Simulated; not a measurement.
Species: Sb+. Configuration: [Kr] 4d10 5s2 5p2. Method: scalar-relativistic Kohn-Sham, BLYP, spin-polarised, spherical densities, finite nucleus; open shells are filled with parallel spins first (spin-orbit coupling, left out, can overturn this in heavy ions); Fermi nuclear charge, rms radius 4.6802 fm; computed with a radial shooting solver on a logarithmic mesh with Libxc functionals.

Unscreened Slater integrals over Kohn-Sham orbitals (cm^-1). They are taken over the spin-up orbitals.

\begin{tabular}{lr}
integral & value \\ \hline
F0(5p,5p) & 74547 \\
F2(5p,5p) & 39964 \\
F0(5p,5s) & 81532 \\
G1(5p,5s) & 53035 \\
F0(5p,4d) & 93981 \\
F2(5p,4d) & 24660 \\
G1(5p,4d) & 8279.0 \\
G3(5p,4d) & 7332.0 \\
F0(5p,4p) & 95591 \\
F2(5p,4p) & 20009 \\
G0(5p,4p) & 3741.1 \\
G2(5p,4p) & 4750.1 \\
F0(5s,5s) & 91567 \\
F0(5s,4d) & 112320 \\
G2(5s,4d) & 14798 \\
F0(5s,4p) & 114980 \\
G1(5s,4p) & 7443.4 \\
F0(4d,4d) & 192590 \\
F2(4d,4d) & 96658 \\
F4(4d,4d) & 63707 \\
F0(4d,4p) & 209520 \\
F2(4d,4p) & 105330 \\
G1(4d,4p) & 133760 \\
G3(4d,4p) & 82398 \\
F0(4p,4p) & 231570 \\
F2(4p,4p) & 121400 \\
\end{tabular}

Derived for the open shells (J is the average intra-shell exchange parameter used in DFT+U). 5p: J = F2/5 = 7993 cm^-1.

Timing: the calculation behind this took 0.31 s on one thread (processor not recorded).
